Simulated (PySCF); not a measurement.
**Structure from NMR data**

An unknown has the formula C4H11NOSi3. Its calculated NMR data are:

¹H NMR (500 MHz, computed): δ 7.12 (m, 1H), 6.50 (m, 1H), 4.93 (s, 6H), 4.64 (s, 3H).

¹³C{¹H} NMR (computed): δ 169.2 (C), 138.3 (CH), 126.2 (CH), 84.9 (C).

[PySCF 2.14: shielding tensors at PBE0/pcSseg-1 (GIAO); GFN2-xTB geometry; single conformer; no relativistic terms; isolated molecule; equivalent nuclei averaged]

Shifts are taken against calculated references (same method and geometry level): TMS for ¹H (σref 31.72), ¹³C (σref 186.93).

Task: Choose the structure that fits.
A. C=C1C=CO[Si@@H]1N([SiH3])[SiH3]
B. COC[Si]1(C#N)[SiH2]C[SiH2]1
C. [SiH3]c1ccoc1N([SiH3])[SiH3]
D. C[C@@](C#N)(C=O)[SiH]([SiH3])[SiH3]

Result: C. 

- The formula gives 3 degrees of unsaturation (1 ring in the answer).
- 4 carbon signals for 4 carbons: no two carbons are equivalent.
- Carbon types of the structure: 2 × C, 2 × CH, leaving 9 H on heteroatoms.
- δC 169.2: aromatic carbon bearing nitrogen; σ withdrawal by the attached heteroatom moves it downfield of the ring CH carbons.
- δC 138.3: aromatic CH next to the ring oxygen.
- δC 126.2: aromatic CH; the aromatic region.
- δC 84.9: substituted aromatic carbon.
- δH 6.50: hydrogen on an aromatic CH; it sits in the deshielding region of the aromatic ring current.

The others: C[C@@](C#N)(C=O)[SiH]([SiH3])[SiH3] would give 5 signals for carbon-bound and other non-exchanging H, not 4; COC[Si]1(C#N)[SiH2]C[SiH2]1 would give 6 signals for carbon-bound and other non-exchanging H, not 4; C=C1C=CO[Si@@H]1N([SiH3])[SiH3] would give 6 signals for carbon-bound and other non-exchanging H, not 4.

Shifts are as computed. Against solution values, carbons near 30 ppm lie about +3 ppm off and those near 130 ppm about +5 ppm. Of 1309 compounds with measured shifts, 239 miss one by over three times the rms of a fit or turn the order of signals round; such compounds aren't used in these exercises. Multiplicities follow the n + 1 count of equivalent neighbours, as no J values were calculated; m marks all less simple cases, F and P coupling included.

Run times: 4 timed runs behind this (PBE0/pcSseg-1 NMR shielding; inputs of 20 atoms) needed 67 s to 2 min of wall time each, on one thread of various Arm Neoverse and Intel Xeon processors. The hosts were shared with other jobs, which can slow a run.
